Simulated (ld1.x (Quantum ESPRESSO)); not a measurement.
**mendelevium (Md): TM pseudisation with PBE, scalar-relativistic reference atom.**

ld1.x (Quantum ESPRESSO) 7.5 input, shortened:

```
&input
   title='Md', zed=101., rel=1, dft='PBE', iswitch=3,
   config='[Rn] 5f13 6d0 7s2 7p0'
 /
 &inputp
   pseudotype=2, tm=.true., lloc=-1, rcloc=2.60,
   nlcc=.true., rcore=1.10
 /
4
7S  1  0   2.00   0.00  2.35  2.35  0.0
7P  2  1   0.00   0.00  4.20  4.20  0.0
6D  3  2   0.00   0.00  4.20  4.20  0.0
5F  4  3  13.00   0.00  1.30  1.30  0.0
 &test
   configts(1)='5f13 6d0 7s2 7p0'
 /
```

* Cutoffs needed: 180 Ry and 260 Ry (the cutoffs (Ry, on a coarse ladder) from which the occupation-weighted sum of valence levels, in a spherical-Bessel basis at the reference potential, stays within 10 and 1 mRy of its value at 400 Ry)
* Ghost test: ghost state, extra bound levels that the all-electron valence spectrum of the same l lacks: s at -10.5 eV; a true bound ghost makes a file unfit for plane-wave use (spherical-Bessel basis up to 400 Ry, 20 bohr box)
* Configuration tests: 1 of 7 tests not solved or not reliable; not counted: 5f12 6d0 7s2 7p0 (solver errors, printed error -13.0 eV)

The calculation behind this took 2.5 s on one thread (processor not recorded).
